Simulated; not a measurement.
Reactions of `C#C[SiH2]CN`.

Computed with an electronic-structure code on PBE0-D4/def2-TZVP structures; ΔE is electronic, products minus reactants. CCSD(T)/CBS is the MP2 limit (def2-TZVPP, def2-QZVPP) plus CCSD(T) − MP2 in def2-TZVPP, frozen cores. This one scheme is used for every species. Functionals use def2-TZVPP. One conformer a species, not always the lowest.

| reaction | B2PLYP (kJ/mol) | PBE-D4 (kJ/mol) | CCSD(T)/CBS(def2) (kJ/mol) |
| --- | --- | --- | --- |
| `C#C[SiH2]CN` + `N=CO` → `C#COC=N` + `NC[SiH3]` | 151 | 140 | 159 |
| `C#C[SiH2]CN` + `C=C` → `C=C[SiH2]CN` + `C#C` | 47 | 41 | 45 |
| `C#C[SiH2]CN` + H₂S → `C#C[SiH2]S` + CH₃NH₂ | -65 | -63 | -63 |
| `C#C[SiH2]CN` + `C#C` → `C#C[SiH2]C#C` + CH₃NH₂ | -48 | -41 | -43 |
| `C#C[SiH2]CN` + CH₃OH → `CO[SiH2]CN` + `C#C` | -54 | -43 | -53 |
| `C#C[SiH2]CN` + `[SiH3]S` → `C#C[SiH2]S[SiH3]` + CH₃NH₂ | -71 | -74 | -75 |
| `C#C[SiH2]CN` + PH₃ → `NC[SiH2]P` + `C#C` | 26 | 14 | 20 |
| `C#C[SiH2]CN` + CH₃OH → `C#COC` + `NC[SiH3]` | 116 | 106 | 128 |
| `C#C[SiH2]CN` + `CCO` → `CCOCN` + `C#C[SiH3]` | 25 | 29 | 32 |
| `C#C[SiH2]CN` + H–F → `C#C[SiH2]F` + CH₃NH₂ | -150 | -128 | -139 |

Largest T1 diagnostic: 0.015, for `C#COC=N`.

Wall-clock times of runs on species here (2 to 14 atoms): PBE-D4/def2-TZVPP single point (23 runs), 0.2 to 5.5 s each; CCSD(T)/def2-TZVPP single point (23 runs), 0.25 s to 6.9 min each. They ran on 2 to 4 threads of various AMD EPYC, Arm Neoverse and Intel Xeon processors (where recorded). Some hosts were shared, and the program was a development build.
